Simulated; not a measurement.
Fr52+, 35 electrons, occupied as [Ar] 3d10 4s2 4p5 (the NIST ground configuration).

Calculated with a radial shooting solver on a logarithmic mesh with Libxc functionals: scalar-relativistic Kohn-Sham, r2SCAN, spin-polarised, spherical densities, finite nucleus; open shells are filled with parallel spins first (spin-orbit coupling, left out, can overturn this in heavy ions); meta-GGA in the generalised Kohn-Sham scheme; Fermi nuclear charge, rms radius 5.6951 fm.

Energy parts (hartree):
part                       energy
total                 -22222.6905
kinetic                25857.4170
electron-nucleus      -51896.8158
Hartree                 4132.4808
exchange-correlation    -315.7725

Orbitals (lengths in bohr, moments of r in powers of bohr; r(max) is where P^2 peaks; r(90%) holds 90 % of the orbital's charge):
orbital  occ.  eigenvalue (hartree)  r(90%)    r(max)      <r>       <r^4>
1s up       1             -3831.047  0.0273  0.008953  0.01480   2.627e-07
1s down     1             -3830.971  0.0273  0.008953  0.01480   2.627e-07
2s up       1             -786.1032  0.0968   0.05249  0.06214  0.00003669
2s down     1             -786.0857  0.0968   0.05249  0.06214  0.00003668
2p up       3             -680.6874  0.0933   0.04423  0.05710  0.00003170
2p down     3             -680.6406  0.0933   0.04423  0.05710  0.00003171
3s up       1             -267.7076   0.231    0.1471   0.1581    0.001220
3s down     1             -267.6671   0.231    0.1471   0.1581    0.001219
3p up       3             -237.6257   0.239    0.1481   0.1603    0.001370
3p down     3             -237.5741   0.239    0.1482   0.1603    0.001369
3d up       5             -210.1749   0.223    0.1206   0.1449    0.001018
3d down     5             -210.1215   0.223    0.1206   0.1449    0.001017
4s up       1             -127.2990   0.447    0.3121   0.3162     0.01748
4s down     1             -127.0575   0.447    0.3120   0.3163     0.01750
4p up       3             -116.0591   0.467    0.3246   0.3280     0.02074
4p down     2             -115.8216   0.467    0.3245   0.3281     0.02076

The highest occupied level is 4p down at -3151.7 eV. The spin density at the nucleus is 7.81 e/bohr^3 (1s -48.67, 2s 22.14, 3s 31.34, 4s 3.00). The electron density at the nucleus is 4.463e+06 e/bohr^3 (large components only). Summed over all electrons, <r^2> = 1.347 bohr^2, which gives a Langevin (diamagnetic) susceptibility term of -1.07 x 10^-6 cm^3/mol. The density falls to 0.001 e/bohr^3 at r = 0.84 bohr. For comparison, the ionisation energy in NIST's Atomic Spectra Database is 3115 eV (theoretical). In exact Kohn-Sham theory the highest level is minus the ionisation energy, but local and semilocal functionals leave it too shallow, through self-interaction and a potential that decays too fast; potentials with the right tail come closer.

Timing: the run behind this took 0.15 s of wall time on one thread (processor not recorded).
